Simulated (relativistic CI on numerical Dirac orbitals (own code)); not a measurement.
# Sensitivity of the levels of Db92+ to α and to the nuclear radius

Computed by Dirac-Coulomb-Breit CI, KLI orbitals optimised for each configuration, derivatives by finite differences, unscaled Slater integrals, QED left out (own radial code, finite nucleus).

Configurations in the expansion (outside the closed core [Ne]): 3s²3p, 3s²3d, 3s3p², 3p³, 3s3p3d, 3p3d², 3s3d², 3p²3d. Levels of other configurations are missing.

With x = (α/α₀)² − 1 an excitation energy changes as ω = ω₀ + qx; K = 2q/ω₀ is the relative enhancement. Terms are leading LS components, so labels can repeat. The field-shift factor is F = δν/δ⟨r²⟩ for the transition from the lowest level.

Lowest level 3s²3p ²P°1/2.

```csv
Level,ω₀ (cm⁻¹),q (cm⁻¹),F (GHz/fm²)
3s3p² ⁴P1/2,2584720,931700,-147000
3s²3p ²P°3/2,17029386,2.749e+07,-32900
3s3p² ⁴P3/2,19177872,2.828e+07,-174000
3s3p² ²D5/2,19423885,2.831e+07,-178000
3s²3d ²D3/2,19558698,2.805e+07,-117000
3s3p² ²P1/2,19815913,2.836e+07,-179000
3s²3d ²D3/2,20162585,2.811e+07,-98600
3s3p3d ⁴F°3/2,21833507,2.853e+07,-184000
3s3p3d ²F°5/2,22092192,2.855e+07,-178000
3p³ ²P°3/2,22190961,2.897e+07,-260000
3s3p3d ⁴D°1/2,22479185,2.871e+07,-178000
3s3p3d ²P°3/2,22712674,2.902e+07,-235000
3s²3d ²D5/2,23188919,3.129e+07,-32400
```

At this charge energies of transitions that change n are usually good to better than 1 %, and those within a shell (Δn = 0) to a few per cent.

Which transition from the lowest level has the largest |K|?

3s²3p ²P°3/2 at 17029386 cm⁻¹, K = 3.23.
